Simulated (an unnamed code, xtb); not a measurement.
System: S3, charge -1, multiplicity 2. SMILES: [S-]S[S]

Atoms: S1, S2, S3. Bonds: S1-S2, S1-S3.

Optimised bond lengths (Å) and angles (degrees) at several levels: GFN-FF with xtb; GFN1-xTB with xtb; HF/def2-TZVP with the unnamed code; SVWN5/def2-TZVP with the unnamed code; r2SCAN/def2-TZVP with the unnamed code; PBE0/def2-TZVP with the unnamed code; MP2/def2-TZVP with the unnamed code.

```csv
coordinate,GFN-FF,GFN1-xTB,HF/def2-TZVP,SVWN5/def2-TZVP,r2SCAN/def2-TZVP,PBE0/def2-TZVP,MP2/def2-TZVP
S1-S2,2.016,2.011,1.976,1.994,2.000,1.987,1.988
S2-S1-S3,110.9,115.2,114.9,115.9,116.0,115.6,115.0
```
